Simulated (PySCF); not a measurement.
HF2, charge -1, singlet, at a GFN2-xTB geometry. Base run: PySCF with B3LYP/6-31G.

PySCF was given this input:
```python
from pyscf import gto, scf, dft, solvent

mol = gto.M(
    atom='''
F    -0.000000   -0.000000   -1.140699
H     0.000000    0.000000    0.000000
F     0.000000    0.000000    1.140699
''',
    basis='6-31g',
    charge=-1,
    spin=0,
    verbose=4,
)

mf = dft.RKS(mol)
mf.xc = 'b3lyp'
mf.kernel()
mf.analyze()
```

Each row names what was changed in the base input (with any setting that the change needs).

```tsv
change	ΔE vs base (kcal/mol)	HOMO-LUMO gap (eV)
base	0.000	14.07
model = ddCOSMO; solvent = tetrahydrofuran	-61.61	14.05
model = IEF-PCM; solvent = methanol	-71.7	14.07
model = IEF-PCM; solvent = tetrahydrofuran; vdw_scale = 1.0	-72.9	14.33
model = IEF-PCM; solvent = tetrahydrofuran; lebedev_order = 11	-63.8	14.09
model = IEF-PCM; solvent = water	-73.0	14.07
model = SS(V)PE; solvent = tetrahydrofuran	-63.4	14.08
model = IEF-PCM; solvent = tetrahydrofuran; lebedev_order = 41	-64.0	14.07
model = IEF-PCM; solvent = tetrahydrofuran; vdw_scale = 1.4	-56.70	14.00
model = IEF-PCM; solvent = dimethylsulfoxide	___	14.07
model = IEF-PCM; solvent = tetrahydrofuran; vdw_scale = 1.1	___	___
model = COSMO; solvent = tetrahydrofuran	___	14.07
```

Task: What belongs in the gaps?

Result: 
- model = IEF-PCM; solvent = dimethylsulfoxide, ΔE vs base (kcal/mol): -72.3
- model = IEF-PCM; solvent = tetrahydrofuran; vdw_scale = 1.1, ΔE vs base (kcal/mol): -68.2
- model = IEF-PCM; solvent = tetrahydrofuran; vdw_scale = 1.1, HOMO-LUMO gap (eV): 14.16
- model = COSMO; solvent = tetrahydrofuran, ΔE vs base (kcal/mol): -59.93

The base is the gas phase, so ΔE is the electrostatic part of solvation at a fixed geometry, without cavity and dispersion terms.

The gas-phase anion may not be bound at this level, which the solvent then changes.
